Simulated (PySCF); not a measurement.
C6H6N2S.
Numbering: `[NH2:1][C:2](=[S:3])[c:4]1[cH:5][cH:6][cH:7][n:8][cH:9]1` (hydrogens: H10, H11 on N1; H12 on C5; H13 on C6; H14 on C7; H15 on C9)

The same species was optimised twice, with GFN2-xTB and with PBE0-D3(BJ)/def2-SVP (PySCF), and the same property calculations (PySCF, gas phase) were run on both structures.

```
     coordinate  GFN2-xTB  PBE0-D3(BJ)/def2-SVP  change
      C2–C4 (Å)     1.463                 1.485  +0.022
      N8–C9 (Å)     1.318                 1.328  +0.010
      C6–C7 (Å)     1.389                 1.397  +0.008
      C7–N8 (Å)     1.322                 1.329  +0.007
      C2=S3 (Å)     1.647                 1.653  +0.006
      C5–C6 (Å)     1.381                 1.387  +0.006
      C4–C9 (Å)     1.398                 1.403  +0.005
      C4–C5 (Å)     1.396                 1.399  +0.003
      N1–C2 (Å)     1.344                 1.345  +0.001
   N1–C2–C4 (°)     118.2                 115.4    -2.8
   N1–C2–S3 (°)     120.4                 122.2    +1.8
   S3–C2–C4 (°)     121.4                 122.4    +1.0
   C7–N8–C9 (°)     118.6                 117.9    -0.7
   C2–C4–C9 (°)     122.3                 121.9    -0.4
   C4–C9–N8 (°)     123.6                 124.0    +0.4
   C2–C4–C5 (°)     120.5                 120.8    +0.3
   C4–C5–C6 (°)     119.2                 119.0    -0.2
N1–C2–C4–C5 (°)       155                   154      -1
```

Rotational constants: A = 3189, B = 961.9, C = 759.2 MHz (GFN2-xTB) against A = 3168, B = 946.3, C = 749.2 MHz (PBE0-D3(BJ)/def2-SVP). Point groups within 0.08 Å: C1 and C1.

On the GFN2-xTB structure: HOMO (eV) -6.32 [PBE0/pcSseg-1]; LUMO (eV) -2.03 [PBE0/pcSseg-1]; dipole (D) 2.52 [PBE0/pcSseg-1]; GIAO shielding of N1 (ppm) 126.5 [PBE0/pcSseg-1]; GIAO shielding of C2 (ppm) -19.4 [PBE0/pcSseg-1]; GIAO shielding of S3 (ppm) 119.7 [PBE0/pcSseg-1]; GIAO shielding of C4 (ppm) 51.1 [PBE0/pcSseg-1]; GIAO shielding of C5 (ppm) 38.8 [PBE0/pcSseg-1]; GIAO shielding of C6 (ppm) 58.5 [PBE0/pcSseg-1]; GIAO shielding of C7 (ppm) 28.2 [PBE0/pcSseg-1]; GIAO shielding of N8 (ppm) -88.0 [PBE0/pcSseg-1].

Q: What do these properties become on the PBE0-D3(BJ)/def2-SVP structure?

A: 
```
                                    property          level  on GFN2-xTB  on PBE0-D3(BJ)/def2-SVP  change
                                   HOMO (eV)  PBE0/pcSseg-1        -6.32                    -6.37   -0.05
                                   LUMO (eV)  PBE0/pcSseg-1        -2.03                    -2.02   +0.01
                                  dipole (D)  PBE0/pcSseg-1         2.52                     2.56   +0.04
energy, GFN2-xTB geometry as zero (kcal/mol)  PBE0/pcSseg-1          0.0                     -0.8    -0.8
                  GIAO shielding of N1 (ppm)  PBE0/pcSseg-1        126.5                    122.3    -4.2
                  GIAO shielding of C2 (ppm)  PBE0/pcSseg-1        -19.4                    -20.5    -1.1
                  GIAO shielding of S3 (ppm)  PBE0/pcSseg-1        119.7                    136.3   +16.6
                  GIAO shielding of C4 (ppm)  PBE0/pcSseg-1         51.1                     47.4    -3.7
                  GIAO shielding of C5 (ppm)  PBE0/pcSseg-1         38.8                     38.4    -0.4
                  GIAO shielding of C6 (ppm)  PBE0/pcSseg-1         58.5                     56.3    -2.2
                  GIAO shielding of C7 (ppm)  PBE0/pcSseg-1         28.2                     25.8    -2.4
                  GIAO shielding of N8 (ppm)  PBE0/pcSseg-1        -88.0                    -92.3    -4.3
```

The heavy atoms differ by 0.026 Å rms after alignment. Among bonds between heavy atoms C2–C4 changes most (+0.022 Å). Changes are differences of the printed values. Neither structure is proved a minimum here.

Shape of the structure used: `[NH2:1][C:2](=[S:3])[c:4]1[cH:5][cH:6][cH:7][n:8][cH:9]1`: N1–C2–C4–C5 154°, H–N1–C2–S3 169°, H–N1–C2–S3 1°.

Wall-clock times with 15 atoms in the input: PBE0/pcSseg-1 NMR shielding (2 runs), 30 s each; PBE0-D3(BJ)/def2-SVP geometry optimisation, 70 s. They ran on one thread (processor not recorded). Each time covers all that its run computed.
